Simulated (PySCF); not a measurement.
# Polarisability and C₆ of Rn+ (radon, charge +1)

[Xe] 4f14 5d10 6s2 6p5, 2P determinant. Computed with PySCF 2.14 in aug-cc-pwCVTZ-DK3 (11s10p8d5f1g, 125 functions), with scalar relativity by spin-free X2C-1e. Coupled (time-dependent) response in atomic units; α is the mean over directions.

| method | mean α (bohr³) | α xx, yy, zz | C₆ (like pair) | S(−4) |
| --- | --- | --- | --- | --- |
| M06-2X | 20.86 | 19.73, 21.42, 21.42 | 206.8 | 67.59 |

S(−4) is the Cauchy moment in α(ω) = α(0) + S(−4) ω² + …

Spin-orbit coupling is absent.

α(iu) at M06-2X:

| u (hartree) | α(iu) (bohr³) |
| --- | --- |
| 0 | 20.86 |
| 0.0500 | 20.69 |
| 0.100 | 20.21 |
| 0.200 | 18.53 |
| 0.300 | 16.37 |
| 0.500 | 12.21 |
| 0.750 | 8.533 |
| 1.00 | 6.253 |
| 1.50 | 3.844 |
| 2.00 | 2.670 |
| 3.00 | 1.554 |
| 5.00 | 0.7305 |

For an ion, C₆ is the dispersion term alone; charge-induced terms of lower order in 1/R come first.

The components differ because the open shell of this determinant is not spherical; for a pure term their mean is the scalar polarisability.

Spin-orbit coupling, absent here, splits the open shell strongly.
